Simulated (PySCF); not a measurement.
Inner-shell spinors of the heavy atoms in SMILES BrBC#C, C2H2BBr

Mapped SMILES: `[CH:1]#[C:2][BH:3][Br:4]`. Hydrogens are named by the atom that carries them.

Level of theory for the core levels: PBE0/pcJ-1 (dyall-v2z on Br), no solvent, Gaussian nuclear model, structure from PBE0-D3(BJ)/def2-SVP (PySCF 2.14.0).

Spinor energies are not binding energies: they lack relaxation and carry the functional's self-interaction error, while the splittings of deep shells compare well with spectra.

Q: List the spinor energies −ε of Br4 between 25 eV and 9 keV with their spin–orbit splittings (2c X2C, spin–orbit coupling included (SNSO)).

A: 
```json
{"shell": "2s", "−ε (eV)": "1754.2", "splitting (eV)": ""}
{"shell": "2p1/2", "−ε (eV)": "1577.8", "splitting (eV)": "47.35"}
{"shell": "2p3/2", "−ε (eV)": "1530.5", "splitting (eV)": ""}
{"shell": "3s", "−ε (eV)": "247.23", "splitting (eV)": ""}
{"shell": "3p1/2", "−ε (eV)": "185.53", "splitting (eV)": "6.94"}
{"shell": "3p3/2", "−ε (eV)": "178.59", "splitting (eV)": ""}
{"shell": "3d3/2", "−ε (eV)": "71.60", "splitting (eV)": "1.08"}
{"shell": "3d5/2", "−ε (eV)": "70.52", "splitting (eV)": ""}
```

Q: What binding energies does ΔSCF with one localised hole give?

A: 
| atom | line | binding energy (eV) | −ε less binding energy (eV) | partner line (eV) |
| --- | --- | --- | --- | --- |
| Br4 | 3d5/2 | 76.13 | -5.62 | 3d3/2 77.22 |

−ε falls short of the binding energy where the functional's self-interaction lifts the orbital by more than relaxation lowers the ion. The partner line adds the orbital splitting. Absolute values are off by a few eV, shifts between compounds are better.

Cost: the PySCF run behind this (6 atoms in its input) took 27 s on one thread of Arm Neoverse V2, with a peak memory of 0.86 GiB. The host was shared with other jobs, which can slow a run.
